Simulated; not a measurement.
Reactions of `C=CBCI`.

Computed with an electronic-structure code on PBE0-D4/def2-TZVP structures; ΔE is electronic, products minus reactants. CCSD(T)/CBS adds triple-zeta CCSD(T) − MP2 to the extrapolated MP2 energy (def2 sets, frozen cores). This one scheme is used for every species, atoms too. For atomizations the MP2-based limit and the directly extrapolated one differ by several kJ/mol either way, and by 10 to 25 for some Ge, Se and Sn compounds, so smaller differences from it don't rank the levels. Functionals use def2-TZVPP. Open shells (•) are unrestricted, without spin–orbit coupling. Spin–orbit coupling would lower the free atoms: a little for B, C; strongly for I. def2 core potentials past Kr. Bonds to I, Se are less sure, by a few kJ/mol each and by 10 to 20 or more in all where they break to atoms, as the def2 sets lack core-valence functions. Scalar relativity is left out up to krypton. One conformer a species, not always the lowest. Close contacts that the SMILES don't draw, and that count in the energies: I···B 2.67 Å in `C=CBCI`; I···B 2.50 Å in `BCI`.

| reaction | r2SCAN-D4 (kJ/mol) | CCSD(T)/CBS(def2) (kJ/mol) |
| --- | --- | --- |
| `C=CBCI` + `FC[SiH3]` → `C=CBC[SiH3]` + `FCI` | -12 | -6 |
| `C=CBCI` + H₂ → `BCI` + `C=C` | 6 | 2 |
| `C=CBCI` + `CB(F)I` → `C=CBB(C)F` + `ICI` | 190 | 181 |
| `C=CBCI` + `CC(=O)O` → `C=COC(C)=O` + `BCI` | 80 | 87 |
| `C=CBCI` → B• + 3 C• + 6 H• + I• | 4231 | 4204 |
| `C=CBCI` + H₂Se → `C=CB[SeH]` + `CI` | -68 | -64 |
| `C=CBCI` + `B[SiH2][SiH3]` → `C=CB[SiH2][SiH3]` + `BCI` | -12 | -10 |
| `C=CBCI` + `B[SeH]` → `C=CB[SeH]` + `BCI` | -6 | -3 |
| `C=CBCI` + `O[SiH]([SiH3])[SiH3]` → `BCI` + `C=C[Si](O)([SiH3])[SiH3]` | 12 | 13 |
| `C=CBCI` + `ClCCl` → `C=CBCl` + `ClCCI` | -119 | -119 |

Largest T1 diagnostic: 0.015, for `CC(=O)O`.

Wall-clock times of runs on species here (2 to 16 atoms): PBE0-D4/def2-TZVPP single point (23 runs), 0.05 to 4.4 s each on 2 to 4 threads, plus one NVIDIA H100 GPU for one of the runs; PBE0-D4/def2-TZVP vibrational analysis (19 runs), 0.15 s to 3.3 min each on 2 to 4 threads, plus one NVIDIA H100 GPU for one of the runs. They ran on various AMD EPYC, Arm Neoverse and Intel Xeon processors (where recorded). Some hosts and some GPUs were shared with other jobs. The program was a development build.
